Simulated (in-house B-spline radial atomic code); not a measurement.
**Md LX (Md59+): [Kr] (4d3/2)4 (4d5/2)2**

Computed with a radial B-spline atomic code at the basis-set limit: Dirac-Hartree-Fock, average of the jj configuration, Fermi nucleus of rms radius 5.89206 fm.

Effective charges: Z_r = [3n² - l(l+1)]/(2<r>) from the radius, Z_e = n√(-2ε) from the energy, and Slater's rules. Values are occupation-weighted means over j. An effective charge above Z reflects the relativistic contraction of the inner shells.

```csv
shell,electrons,ε (eV),<r> (bohr),Z_r,Z_e,Slater
1s,2,-149990,0.01181,127.00,105.00,100.70
2s,2,-31935,0.04862,123.41,96.90,96.85
2p,6,-26875,0.04646,107.61,88.89,96.85
3s,2,-10745,0.126,107.13,84.31,89.75
3p,6,-9316.3,0.1306,95.72,78.50,89.75
3d,10,-8001.1,0.121,86.81,72.75,79.85
4s,2,-4925.2,0.2567,93.51,76.10,73.25
4p,6,-4395.8,0.2711,84.85,71.90,73.25
4d,6,-3910.9,0.2707,77.58,67.82,63.25
```

The least bound orbital is 4d5/2 at -3846 eV, while the most diffuse is 4p3/2 (<r> = 0.2807 bohr against 0.2758 bohr): energy order and size order differ.

For the 1s electron the small component carries 15.9 % of the norm, the zero-frequency Breit interaction raises the level by 713.1 eV, self-energy by 518.4 eV, and vacuum polarisation lowers it by 149.9 eV.

Timing: the calculation behind this took 0.57 s on one thread (processor not recorded).
